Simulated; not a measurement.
`B[SiH2][SiH](N)F` + `OCO[SiH3]` → `BOCO` + `N[SiH](F)[SiH2][SiH3]`  (redistribution)

Calculated with an electronic-structure code (gas phase, PBE0-D4/def2-TZVP geometries, no zero-point term in ΔE). CCSD(T)/CBS adds triple-zeta CCSD(T) − MP2 to the extrapolated MP2 energy (def2 sets, frozen cores). Functionals use def2-TZVPP. Each species was taken in one conformer, which may not be the lowest.

`B[SiH2][SiH](N)F`:

```xyz
12

B    -2.045    0.351   -0.272
Si   -0.501   -0.273   -1.354
Si    1.285    0.270    0.084
N     1.069   -0.560    1.550
F     1.281    1.874    0.230
H    -2.460   -0.321    0.628
H    -2.511    1.442   -0.412
H    -0.448   -1.746   -1.569
H    -0.299    0.429   -2.650
H     2.640   -0.070   -0.417
H     1.823   -0.712    2.199
H     0.168   -0.682    1.980
```

`OCO[SiH3]`:

Cartesian coordinates in Å:
```
O 0.883 -0.551 -2.060
C 0.416 -0.699 -0.769
O -0.020 0.539 -0.267
Si -0.757 0.739 1.190
H 1.630 0.056 -2.044
H 1.193 -1.101 -0.099
H -0.416 -1.409 -0.826
H -1.059 2.183 1.309
H -2.007 -0.065 1.264
H 0.138 0.308 2.301
```

`BOCO`:

```xyz
9

B     0.668   -1.274   -0.642
O     0.393   -0.492    0.416
C    -0.607    0.509    0.356
O    -0.044    1.766    0.245
H     0.025   -1.168   -1.651
H     1.556   -2.066   -0.516
H    -1.203    0.401    1.269
H    -1.232    0.363   -0.529
H     0.444    1.959    1.051
```

`N[SiH](F)[SiH2][SiH3]`:

Z-matrix (Å, degrees):
```
Si
F 1 1.610
Si 1 2.339 2 108.4
N 1 1.701 2 114.1 3 -120.6
H 1 1.484 2 105.4 3 122.4
Si 3 2.338 1 109.1 2 172.9
H 3 1.492 1 109.3 2 -67.8
H 3 1.489 1 110.6 2 51.3
H 4 1.007 1 121.7 2 -78.1
H 4 1.006 1 122.1 2 76.1
H 6 1.488 3 110.0 1 -55.0
H 6 1.487 3 109.6 1 64.3
H 6 1.488 3 111.3 1 -175.4
```

```tsv
level	ΔE (eV)
PBE	-1.03
HF/CBS(def2)	-0.77
```

Q: What does CCSD(T)/CBS give? (Best estimate.)

A: the program gave: -0.91 eV. The listed levels differ from it by -0.12, 0.14 eV.

Largest T1 diagnostic among the species: 0.014.

In def2-TZVPP, CCSD(T) changes the Hartree–Fock value by −0.14 eV (the triples alone add −0.03 eV) and MP2 changes it by −0.12 eV. From PBE to PBE0 (25 % exact exchange), in def2-TZVPP and without D4, ΔE moves by +0.03 eV.

CCSD(T)/CBS has its own doubt, a few kJ/mol and more with outer-core shells, so smaller differences from it don't rank the levels.

Wall-clock times of runs on species here (9 to 13 atoms): PBE0-D4/def2-TZVPP single point (4 runs), 3.1 to 5.5 s each; PBE0-D4/def2-TZVP relaxation (4 runs), 21 to 80 s each; CCSD(T)/def2-TZVPP single point (4 runs), 61 s to 3.7 min each; PBE0-D4/def2-TZVP vibrational analysis (3 runs), 2 to 4.3 min each. They ran on 2 to 4 threads of various Arm Neoverse and Intel Xeon processors. The hosts were shared, and the program was a development build.
